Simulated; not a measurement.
The gradient vanishes at this geometry of CH3N (point group C3v).

```xyz
5

C     -0.0419     0.0033     0.0000
N      1.3492    -0.1250     0.0323
H     -0.4915    -0.7364    -0.6794
H     -0.4787    -0.1467     0.9974
H     -0.3371     1.0048    -0.3501
```
Charge 0, spin multiplicity 1.

Minimum or saddle, according to r2SCANh/def2-TZVP, unrestricted?

Minimum. Harmonic wavenumbers (cm⁻¹): 772, 838, 1098, 1375, 1408, 1424 (the lowest ones). At this level the state lies 11.3 kcal/mol above the end found at multiplicity 3. With <S²> = 1.01, this M_S = 0 solution mixes singlet and triplet and is not a pure singlet. It also breaks the threefold symmetry of the nuclei, so modes that would be degenerate pairs in C3v come out split (772 and 838, against 963 twice for the triplet); these wavenumbers belong to the broken-symmetry solution, not to the true singlet.
